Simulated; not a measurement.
Consider the redistribution: `C[NH][GaH][SH]` + `CO[Si](Cl)(Cl)Cl` → `C[NH][Ga]([SH])[Cl]` + `CO[SiH](Cl)Cl`.

Calculated with an electronic-structure code (gas phase, PBE0-D4/def2-TZVP geometries, no zero-point term in ΔE). CCSD(T)/CBS adds triple-zeta CCSD(T) − MP2 to the extrapolated MP2 energy (def2 sets, frozen cores). For Ga outer-core shells are correlated without core-valence functions, which leaves a few kJ/mol of doubt a bond. Scalar relativity is left out up to krypton. Each species was taken in one conformer, which may not be the lowest.

```csv
species,CCSD(T)/CBS(def2) energy (Eh)
`C[NH][GaH][SH]`,-2418.12579
`CO[Si](Cl)(Cl)Cl`,-1783.64494
`C[NH][Ga]([SH])[Cl]`,-2877.36911
`CO[SiH](Cl)Cl`,-1324.41131
```

(1) Work out ΔE.

Largest T1 diagnostic among the species: 0.013.

Answers

(1) ΔE = (-2877.36911) + (-1324.41131) − (-2418.12579) − (-1783.64494) = -0.00969 Eh = -6.1 kcal/mol.

In def2-TZVPP, CCSD(T) changes the Hartree–Fock value by +3.2 kcal/mol (the triples alone add +0.4 kcal/mol) and MP2 changes it by +3.7 kcal/mol. From BLYP to BHLYP (50 % exact exchange), in def2-TZVPP and without D4, ΔE moves by −1.2 kcal/mol. Leaving LDA and LC-ωPBE aside and taking each functional with its dispersion term where it has one, the values, not all of them listed here, spread over 4.0 kcal/mol, from BHLYP-D4 to B97M-V. LDA lies +1.9 kcal/mol from PBE without D4.

Wall-clock times of runs on species here (9 to 10 atoms): PBE0-D4/def2-TZVPP single point (4 runs), 2.4 to 14 s each; LC-wPBE/def2-TZVPP single point (2 runs), 3 to 10 s each; PBE0-D4/def2-TZVP relaxation (4 runs), 19 s to 2.3 min each; CCSD(T)/def2-TZVPP single point (4 runs), 74 s to 6.1 min each. They ran on 4 threads of various Arm Neoverse and Intel Xeon processors (where recorded). Some hosts were shared, and the program was a development build.
